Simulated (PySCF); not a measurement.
## A series of related molecules

Method used: PySCF 2.14.0, TDA CAM-B3LYP/aug-cc-pVDZ excited states, vertical, gas phase. Geometry: PBE0-D3(BJ)/def2-SVP.

Each molecule in one low-energy conformer.

(1) How does the vertical S1–T1 gap change along this series?
- CS(=O)(=O)c1ccc(F)cc1 (H on C replaced by F)
- CS(=O)(=O)c1ccc(O)cc1 (H on C replaced by OH)
- CS(=O)(=O)c1ccc(Cl)cc1 (H on C replaced by Cl)

## Answers

(1) 
| molecule | S1 (eV) | S1 from | f(S1) | T1 (eV) | T1 from | S1 − T1 (eV) | S0–T1 spin-orbit coupling (cm⁻¹) | S1–T1 spin-orbit coupling (cm⁻¹) |
| --- | --- | --- | --- | --- | --- | --- | --- | --- |
| CS(=O)(=O)c1ccc(F)cc1 | 5.42 | HOMO→LUMO+1 / HOMO−1→LUMO | 0.000 | 4.04 | HOMO→LUMO | 1.38 | 0.28 | 0.86 |
| CS(=O)(=O)c1ccc(O)cc1 | 5.24 | HOMO→LUMO+2 | 0.010 | 3.94 | HOMO→LUMO+1 | 1.31 | 0.33 | 0.83 |
| CS(=O)(=O)c1ccc(Cl)cc1 | 5.29 | HOMO→LUMO+1 / HOMO−1→LUMO | 0.001 | 3.90 | HOMO→LUMO | 1.40 | 0.13 | 1.02 |

The vertical S1–T1 gap is lowest for CS(=O)(=O)c1ccc(O)cc1 and highest for CS(=O)(=O)c1ccc(Cl)cc1.

Run times: 3 timed runs behind this (inputs of 18 to 19 atoms) took 86 s to 1.9 min of wall time each, on one thread of various AMD EPYC, Arm Neoverse and Intel Xeon processors. The hosts were shared, so the times are rough.
